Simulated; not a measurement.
Reactions of `BC(Cl)I`.

Calculated with an electronic-structure code (gas phase, PBE0-D4/def2-TZVP geometries, no zero-point term in ΔE). CBS: MP2 limit from def2 TZ/QZ plus the TZ coupled-cluster correction, frozen cores. This one scheme is used for every species. Functionals use def2-TZVPP. Elements past krypton have def2 core potentials. For Ge, I outer-core shells are correlated without core-valence functions, which leaves a few kJ/mol of doubt a bond. Scalar relativity is left out up to krypton. One conformer a species, not always the lowest. Close contacts that the SMILES don't draw, and that count in the energies: I···B 2.47 Å in `BC(Cl)I`.

```tsv
reaction	PBE0-D4 (kJ/mol)	MP2/CBS(def2) (kJ/mol)	PBE-D4 (kJ/mol)	ωB97X-V (kJ/mol)	CCSD(T)/CBS(def2) (kJ/mol)
`BC(Cl)I` + `CCN[SiH2]Cl` → `BN(CC)[SiH2]Cl` + `ClCI`	-92	-96	-85	-105	-99
`BC(Cl)I` + `[SiH3][GeH3]` → `[BH2][GeH2][SiH3]` + `ClCI`	47	49	53	38	42
`BC(Cl)I` + `C[SiH](N)Cl` → `BN[SiH](C)Cl` + `ClCI`	-91	-91	-84	-104	-96
`BC(Cl)I` + `C[SiH2]N[SiH3]` → `BN[SiH2]C` + `[SiH3]C(Cl)I`	-42	-43	-41	-51	-47
`BC(Cl)I` + `C[S][GeH3]` → `B[S][GeH3]` + `CC(Cl)I`	-81	-85	-75	-90	-87
`BC(Cl)I` + `C=N` → `BN=C` + `ClCI`	-87	-74	-89	-89	-79
`BC(Cl)I` + `CC(F)([SiH3])[SiH3]` → `BC(C)(F)[SiH3]` + `[SiH3]C(Cl)I`	16	16	19	11	15
`BC(Cl)I` + `CC(N)=O` → `BNC(C)=O` + `ClCI`	-71	-73	-63	-86	-80
`BC(Cl)I` + `OCO` → `BOCO` + `ClCI`	-94	-94	-87	-111	-101
`BC(Cl)I` + H₂O → `OC(Cl)I` + BH₃	113	125	115	95	116
```

Largest T1 diagnostic: 0.016, for `BN=C`.

Wall-clock times of runs on species here (3 to 15 atoms): PBE0-D4/def2-TZVPP single point (25 runs), 0.2 to 5 s each on 2 to 4 threads, plus one NVIDIA H100 GPU for one of the runs; PBE0-D4/def2-TZVP vibrational analysis (20 runs), 0.8 s to 3.9 min each on 2 to 4 threads, plus one NVIDIA H100 GPU for one of the runs. They ran on various AMD EPYC, Arm Neoverse and Intel Xeon processors (where recorded). Some hosts and some GPUs were shared with other jobs. The program was a development build.
